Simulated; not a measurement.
Relaxation of a periodic cell of 13 atoms, CaHf4S8 (surface 1T-HfS2 monolayer, adsorbate Ca), to a largest force component of 0.08 eV/Å in at most 25 steps.

Method: DFT PBE, scalar-relativistic, plane waves, PAW. Settings: cutoff 420 eV, k mesh 2x2x1, fermi-dirac smearing 0.02 eV, no spin polarisation.

```xyz
13
Lattice="7.3000 0.0000 0.0000 -3.6500 6.3220 0.0000 0.0000 0.0000 13.9000" Properties=species:S:1:pos:R:3
Hf 0.000 0.000 2.450
S 1.825 1.054 3.900
S 0.000 2.107 1.000
Hf -1.825 3.161 2.450
S 0.000 4.215 3.900
S -1.825 5.268 1.000
Hf 3.650 0.000 2.450
S 5.475 1.054 3.900
S 3.650 2.107 1.000
Hf 1.825 3.161 2.450
S 3.650 4.215 3.900
S 1.825 5.268 1.000
Ca 3.648 0.078 6.050
```

Question: Where does it end, and by what steps?

Answer: It converged. Limits of this set-up: slab without dipole correction, a typed lattice constant that wasn't relaxed here. After 5 steps the energy has fallen by 0.888 eV; Ca13 moved furthest, 0.49 Å.

```json
{"step": "0", "energy less start (eV)": "0.0000", "largest force component (eV/Å)": "1.636", "accepted": "yes"}
{"step": "1", "energy less start (eV)": "-0.5983", "largest force component (eV/Å)": "1.483", "accepted": "yes"}
{"step": "2", "energy less start (eV)": "-0.8439", "largest force component (eV/Å)": "0.495", "accepted": "yes"}
{"step": "3", "energy less start (eV)": "-0.8614", "largest force component (eV/Å)": "0.477", "accepted": "yes"}
{"step": "4", "energy less start (eV)": "-0.8863", "largest force component (eV/Å)": "0.104", "accepted": "yes"}
{"step": "5", "energy less start (eV)": "-0.8876", "largest force component (eV/Å)": "0.056", "accepted": "yes"}
```

```xyz
13
Lattice="7.3000 0.0000 0.0000 -3.6500 6.3220 0.0000 0.0000 0.0000 13.9000" Properties=species:S:1:pos:R:3
Hf 0.000 -0.030 2.484
S 1.830 1.056 3.998
S 0.000 2.113 1.104
Hf -1.857 3.185 2.483
S 0.000 4.228 3.999
S -1.857 5.255 0.993
Hf 3.650 0.006 2.345
S 5.469 1.056 3.998
S 3.650 2.150 0.994
Hf 1.856 3.185 2.483
S 3.650 4.221 4.007
S 1.857 5.255 0.993
Ca 3.650 0.008 5.570
```

Whether the end is a true minimum wasn't checked by a vibrational analysis.

The run took 32 s on 2 threads of AMD EPYC 7R13 Processor (Zen 3), with other jobs on the host, peak memory 1.1 GiB.
